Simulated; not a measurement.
Kinetic energies: the exact non-interacting value of the Kohn-Sham orbitals and orbital-free approximations, as 100 (|E| - |E exact|)/|E exact|, negative where the magnitude is too small. Species: As [Ar] 3d10 4s2 4p3; K+ [Ar]; Ge4+ [Ar] 3d10; Am+ [Rn] 5f7 7s1. Calculated with a radial shooting solver on a logarithmic mesh with Libxc functionals: non-relativistic Kohn-Sham, r2SCAN, spin-polarised, spherical densities, point nucleus; meta-GGA in the generalised Kohn-Sham scheme. Every spin shell is full or empty, so the densities are truly spherical. Functionals are evaluated on that one density, not self-consistently.

| functional | As | K+ | Ge4+ | Am+ |
|---|---|---|---|---|
| exact (hartree) | 2234.47 | 599.114 | 2071.92 | 27695.4 |
| Thomas-Fermi | -6.07 | -6.96 | -6.16 | -4.35 |
| von Weizsacker | -52.22 | -42.43 | -51.59 | -66.58 |
| TF + vW | +41.71 | +50.62 | +42.25 | +29.07 |
| TF + vW/9 | -0.76 | -0.56 | -0.78 | -0.63 |
| TF + vW/5 | +3.49 | +4.56 | +3.52 | +2.34 |
| LC94 | 0.00 | +0.16 | -0.03 | +0.05 |
| APBEK | +0.08 | +0.28 | +0.05 | +0.07 |
| revAPBEK | +0.31 | +0.60 | +0.29 | +0.19 |
| Perdew 92 | -0.75 | -0.55 | -0.77 | -0.63 |
| Thakkar | -0.48 | -0.11 | -0.50 | -0.80 |
| Pearson | -1.14 | -1.38 | -1.20 | -0.77 |
| LKT | +22.56 | +28.60 | +22.93 | +14.94 |
| Ernzerhof | -0.40 | -0.01 | -0.40 | -0.44 |

Run times: 4 timed runs behind this took 0.08 to 0.22 s of wall time each, on one thread (processor not recorded).
